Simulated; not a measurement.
Input (PBE/def2-TZVPD):

Input:
```yaml
crystal:
  periodic: [false, false, false]
  atoms:
    - {symbol: Ti, position_ang: [0.22658364, -0.14545538, 0.25196202]}
    - {symbol: O, position_ang: [1.07946960, -0.08201922, -1.12991807]}
    - {symbol: F, position_ang: [-1.51339967, 0.42846359, 0.38846444]}
basis:
  gaussian:
    orbitals: def2-TZVPD
hamiltonian:
  xc: {name: PBE}
total_charge: 1
```

Output:

```
Functional definition: PBE
integrals: 0.04 GiB planned
807 factors; their error is unknown
mean field: 0.35 GiB planned
mean field evaluation 1: about -27827.0131 eV, gradient 1.5e2 eV
mean field evaluation 2: about -27001.0827 eV, gradient 6.0e2 eV
mean field evaluation 4: about -27668.9947 eV, gradient 3.1e2 eV
mean field evaluation 8: about -27864.9938 eV, gradient 1.5e-1 eV
mean field -27864.99394349 eV, -1024.0196398518 hartree, gradient 3.2e-5 eV, S^2 0.000000; 0 other end points of the search recorded, 0 dependent functions left out
reference -27864.99399399 eV, -1024.0196417078 hartree; 19, 19 occupied and 109, 109 virtual orbitals, 807 factors
Total energy: -27864.99399399 eV, -1024.0196417078 hartree
```

This state (charge 1, singlet) is run at the relaxed geometry of the species with charge 0 and multiplicity 2.
